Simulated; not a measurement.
The structure below was handed to an optimiser as a first guess. In(Me)3, multiplicity 1.

```xyz
13

In    -0.0156    -0.0001     0.0244
C     -1.5599    -1.6271    -0.2022
H     -1.1923    -2.2848    -0.9507
H     -2.4832    -1.2101    -0.5184
H     -1.6749    -2.0979     0.7182
C     -0.1735     1.8573    -1.2030
H      0.5986     1.8883    -2.0108
H     -0.0425     2.7414    -0.5964
H     -1.1657     1.9418    -1.7196
C      1.7011    -0.3011     1.4422
H      2.0778     0.7299     1.8031
H      2.4950    -0.8032     0.9541
H      1.4351    -0.8343     2.2591
```
Charge 0, spin multiplicity 1.

Calculation: PBE0/def2-TZVP with def2 ECPs, unrestricted as run.

After 5 energy evaluations the energy has fallen by 9.91 kcal/mol and the intended bonds are there, in a shape that is trigonal planar. The end point (C1): not proven a minimum (small imaginary modes left: 22i, 12i cm⁻¹).

Final geometry:
Bond lengths (Å): In1–C2 2.165, In1–C6 2.166, In1–C10 2.166, C2–H3 1.094, C2–H4 1.091, C2–H5 1.091, C6–H7 1.093, C6–H8 1.092, C6–H9 1.091, C10–H11 1.091, C10–H12 1.094, C10–H13 1.091; angles (°): C2–In1–C6 120.5, C2–In1–C10 120.0, C6–In1–C10 119.5, In1–C2–H3 109.4, In1–C2–H4 111.3, In1–C2–H5 111.3, H3–C2–H4 107.8, H3–C2–H5 107.8, H4–C2–H5 109.1, In1–C6–H7 109.6, In1–C6–H8 110.5, In1–C6–H9 111.8, H7–C6–H8 107.4, H7–C6–H9 108.4, H8–C6–H9 109.0, In1–C10–H11 111.3, In1–C10–H12 109.3, In1–C10–H13 111.3, H11–C10–H12 107.8, H11–C10–H13 109.1, H12–C10–H13 107.8.

No other multiplicity that converged ends lower. At the end point <S²> = 0.00. Spin–orbit coupling is left out, which matters for heavy atoms. Bonds are judged by distance (1.2 times the sum of covalent radii, 1.32 for bridging hydrogen, 1.5 where pieces are held stiffly; atoms across a flat four-ring of two O, N, S or halogen bridges, and doubly bridged s-block atoms, are not joined).
